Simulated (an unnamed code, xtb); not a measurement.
PBE against r2SCAN0 for [O2Si]−, multiplicity 2. Each level is taken at its own relaxed geometries (xtb for GFN2-xTB; the unnamed code for the rest; where no basis is named, def2-TZVPD; DFT functionals carry a dispersion term only where D3 is named).

The structure compared is the lowest at r2SCAN0 among those that both levels reach and that pass the checks made (modes over 15 cm⁻¹, clear bonding, no singlet with degenerate open orbitals and, where defined, T1 under 0.022 for singlets or 0.03 for open shells and <S²> within 0.1 of the pure value). Its geometry at r2SCAN0:

```xyz
3

O      1.4409    -0.1903     0.0238
Si     0.0018     0.3659     0.0011
O     -1.4427    -0.1756    -0.0249
```
Charge -1, spin multiplicity 2.

```tsv
quantity	GFN2-xTB	PBE	r2SCAN0	PBE − r2SCAN0
mean O–Si bond (Å)	1.551	1.573	1.543	+0.030
highest mode (cm⁻¹)	1284	1156	1256	-100
harmonic zero-point energy (kcal/mol)	3.88	3.37	3.69	-0.33
```

The ab initio and DFT runs are unrestricted. Only some starts were tried; other isomers or loose complexes may lie lower. Modes are matched by rank, not by symmetry. 

r2SCAN0 is itself an approximate functional, so these are differences between two approximations. Differences are taken before rounding.
Like structures have the same bonds, angles within 12° and torsions within 30°; open shells and d-metal species must also agree within 0.045 Å and 12 % in the top mode, and such a diatomic may not be both longer by over 0.015 Å and stiffer by over 3 % at one level, to screen out the grossest mismatches of electronic state.
GFN2-xTB: This xTB method has no spin polarisation; the multiplicity only sets the occupations.
Bonds are judged by distance (1.2 times the sum of covalent radii, 1.32 for bridging hydrogen, 1.5 where pieces are held stiffly; atoms across a flat four-ring of two O, N, S or halogen bridges, and doubly bridged s-block atoms, are not joined).
